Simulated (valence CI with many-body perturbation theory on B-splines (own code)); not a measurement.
**Level structure of Lv XLVI**

Computed by relativistic CI+MBPT: three valence electrons over a frozen Dirac-Fock core [Xe] 4f14, radial functions for each j: 7 s, 7 p, 8 d, 6 f, 4 g, 1 h, with the one-electron correlation potential Σ1, the two-electron term Σ2, the three-electron term Σ3, Breit, model QED; selected CI, second order for the rest, scaled by the run's own slope (own B-spline code, finite nucleus).

No measured spectrum was set against this ion. As an estimate, large intervals hold to a few tenths of a per cent, small ones and those within an open d or f shell to about a per cent. The list stops below the first excitations out of the core. Only levels of the ground parity were solved; by the run's estimate the other parity begins above the list, which can be wrong where configurations are misplaced. The start configuration was taken from a lighter ion of the sequence.

Levels 1 to 16 of 16, with energies above the lowest level, (5d3/2^3) J=3/2. "Leading %" is the weight of the configuration and term that name the level; weights of strongly mixed levels are sums over their largest components and can fall short, so below about 35 % the name and the second component can differ from the true leading terms, or belong to a minority configuration. In the jj column 3d3/2^4 stands for four electrons in 3d with j = 3/2. Lifetimes count E1, E2, E3, M1 and M2 decay at the calculated energies, and are blank where another channel may lead or the interval is too uncertain; long ones can be off by a factor of two.

| No. | Configuration | Term | J | E (cm⁻¹) | Leading % | Leading jj | Lifetime | g |
| --- | --- | --- | --- | --- | --- | --- | --- | --- |
| 1 | 5d3 | 2D | 3/2 | 0 | 43 | 5d3/2^3 (100 %) |  | 0.761 |
| 2 | 5d3 | 4F | 5/2 | 383340 | 78 | 5d3/2^2 5d5/2 (100 %) | 830 ns | 1.064 |
| 3 | 5d3 | 4P | 3/2 | 397500 | 38 | 5d3/2^2 5d5/2 (100 %) | 1.07 μs | 1.156 |
| 4 | 5d3 | 4P | 1/2 | 413340 | 56 | 5d3/2^2 5d5/2 (100 %) | 2.83 μs | 1.775 |
| 5 | 5d3 | 2H | 9/2 | 413360 | 50 | 5d3/2^2 5d5/2 (100 %) |  | 1.026 |
| 6 | 5d3 | 2G | 7/2 | 414350 | 51 | 5d3/2^2 5d5/2 (99 %) | 215 μs | 1.033 |
| 7 | 5d3 | 2D | 5/2 | 480260 | 52 | 5d3/2^2 5d5/2 (99 %) | 12.0 μs | 1.203 |
| 8 | 5d3 | 4F | 7/2 | 791230 | 73 | 5d3/2 5d5/2^2 (100 %) | 494 ns | 1.145 |
| 9 | 5d3 | 4F | 9/2 | 807190 | 47 | 5d3/2 5d5/2^2 (100 %) | 833 ns | 1.132 |
| 10 | 5d3 | 4P | 3/2 | 817280 | 40 | 5d3/2 5d5/2^2 (100 %) | 458 ns | 1.098 |
| 11 | 5d3 | 2P | 1/2 | 825720 | 56 | 5d3/2 5d5/2^2 (100 %) | 668 ns | 1.552 |
| 12 | 5d3 | 4P | 5/2 | 826120 | 50 | 5d3/2 5d5/2^2 (99 %) | 770 ns | 1.342 |
| 13 | 5d3 | 2H | 11/2 | 833620 | 100 | 5d3/2 5d5/2^2 (100 %) | 2.19 μs | 1.086 |
| 14 | 5d3 | 2F | 7/2 | 855070 | 73 | 5d3/2 5d5/2^2 (100 %) | 1.72 μs | 1.077 |
| 15 | 5d3 | 2F | 5/2 | 856030 | 45 | 5d3/2 5d5/2^2 (99 %) | 1.35 μs | 1.072 |
| 16 | 5d3 | 2D | 3/2 | 911640 | 85 | 5d3/2 5d5/2^2 (99 %) | 1.03 μs | 0.849 |

The ionisation energy to 5d2 3F_2 of the next ion comes out as 1795.5 eV. All 16 levels together are meant to be complete up to 1158700 cm⁻¹.

The run behind this needed 46 s (wall time) on one thread of Arm Neoverse V2. The host was shared with other jobs, which can slow a run.
